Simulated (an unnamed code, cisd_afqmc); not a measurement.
Species: HI, charge 0, singlet. HI (iodane, SMILES I).
B3LYP-D3(BJ)/def2-TZVP minimum from the unnamed code:
```xyz
2

I      0.0000     0.0000    -0.0299
H      0.0000     0.0000     1.5855
```

Atomisation energy term by term, kcal/mol (programs: unnamed code, cisd_afqmc). UHF or UKS for unpaired electrons; spin-orbit terms are left out. Correlated methods leave the cores frozen (noble-gas shells, and filled d and f shells in the p block). Past Kr the def2 sets carry scalar-relativistic core potentials. The Monte Carlo rows (phaseless AFQMC, CISD trial, step 0.005/hartree) carry one-sigma bars that omit the constraint's bias. Outlying blocks are dropped, and bars are widened where a walk drifts. Over all cases where full CI ran beside it in this data, AFQMC minus full CI had a median of +0.1 mEh and passed +0.4 mEh in a tenth of the cases. CBS(X,Y): correlation extrapolated as X^-3, Hartree-Fock from the larger set. A bracket is a step between two methods taken in the basis named. For partners of very few electrons the exact lower level stands in for a higher one. Spin-orbit terms, left out, reach several kcal/mol for Br and I, and more for heavier atoms.

```json
[
 {"term": "Hartree-Fock", "basis": "def2-QZVPP", "kcal/mol": "52.86"},
 {"term": "CCSD correlation", "basis": "CBS(def2-TZVPP,def2-QZVPP)", "kcal/mol": "25.63"},
 {"term": "(T)", "basis": "CBS(def2-TZVPP,def2-QZVPP)", "kcal/mol": "1.32"},
 {"term": "CCSDT(Q) - CCSD(T)", "basis": "def2-QZVPP", "kcal/mol": "0.05"},
 {"term": "CCSDTQ - CCSDT(Q)", "basis": "def2-TZVPP", "kcal/mol": "0.00"},
 {"term": "minus zero-point energy", "basis": "B3LYP-D3(BJ)/def2-TZVP, harmonic", "kcal/mol": "-3.29"},
 {"term": "sum: D0", "basis": "", "kcal/mol": "76.6"}
]
```

The step beyond CCSD(T) by other levels: CCSDTQ in def2-SVP 0.10; AFQMC/CISD in def2-SVP 0.13 ± 0.13; CCSDT(Q) in def2-SVP 0.10; CCSDTQ in def2-TZVPP 0.08; AFQMC/CISD in def2-TZVPP 0.40 ± 0.14; CCSDT(Q) in def2-TZVPP 0.07 kcal/mol.
